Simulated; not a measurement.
Species: Lr I. Configuration: [Rn] 5f13 7s0.5 7p3.5 (fractional occupations, a model configuration). All-electron calculation, Dirac Kohn-Sham, PBEsol, spin-unpolarised, spherical densities, point nucleus; open shells are shared between the two j in proportion to 2j + 1. Program: a radial shooting solver on a logarithmic mesh with Libxc functionals.

Unscreened Slater integrals over Kohn-Sham orbitals (cm^-1). Large and small components are both included.

integral          value
F0(7p3/2,7p3/2)   44284
F2(7p3/2,7p3/2)   24204
F0(7p3/2,7p1/2)   48011
G2(7p3/2,7p1/2)   23862
F0(7p3/2,7s1/2)   51210
G1(7p3/2,7s1/2)   24077
F0(7p3/2,5f7/2)   57642
F2(7p3/2,5f7/2)  7738.7
G2(7p3/2,5f7/2)  1900.1
G4(7p3/2,5f7/2)  1691.6
F0(7p1/2,7p1/2)   53411
F0(7p1/2,7s1/2)   58478
G1(7p1/2,7s1/2)   37788
F0(7p1/2,5f7/2)   68897
G4(7p1/2,5f7/2)  2497.5
F0(7s1/2,7s1/2)   65951
F0(7s1/2,5f7/2)   83837
G3(7s1/2,5f7/2)  4319.8
F0(5f7/2,5f7/2)  204810
F2(5f7/2,5f7/2)  101970
F4(5f7/2,5f7/2)   66828
F6(5f7/2,5f7/2)   49182

The run behind this took 0.21 s (wall time) on one thread (processor not recorded).
